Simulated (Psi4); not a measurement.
# Extrapolating along a basis family

System: C₄H₄O₂, singlet, geometry from GFN2-xTB. Level: PBE/cc-pVDZ (Psi4). Sums are taken with unrounded values, so a last digit can differ.

Input for Psi4:
```
memory 2 GB

molecule {
0 1
  C     2.39328755    0.35686789   -0.65072324
  C     1.37726021   -0.05176096   -0.16776807
  C     0.10030285   -0.48370149    0.37359511
  O    -0.66329282    0.55376990    0.98162536
  C    -1.63974676    0.32037757   -0.00826605
  O    -0.90479854   -0.72328451   -0.60696452
  H     3.30449957    0.68673193   -1.05442545
  H     0.24444631   -1.34671416    1.04545050
  H    -2.60036447   -0.01458059    0.40704219
  H    -1.79047368    1.17998166   -0.67638045
}

set basis cc-pvdz

energy('pbe')
print_variables()
```

The same job in three bases:

| basis | X | SCF energy (Eh) |
|---|---|---|
| cc-pVDZ | 2 | -304.804317 |
| cc-pVTZ | 3 | -304.900609 |
| cc-pVQZ | 4 | -304.926542 |

### Question
Estimate the basis-set limit.

### Answer
For E(X) = E∞ + A exp(-bX) three points give E∞ = E3 - (E3 - E2)²/(E1 + E3 - 2 E2) = -304.926542 - (-0.025933)²/(0.070359) = -304.93610 Eh, so the largest basis still lies 9.6 mEh above this estimate. The second step gains 0.27 of the first. The exponential form is used since the steps shrink steadily here. These limits are estimates from the fitted forms, not computed values.
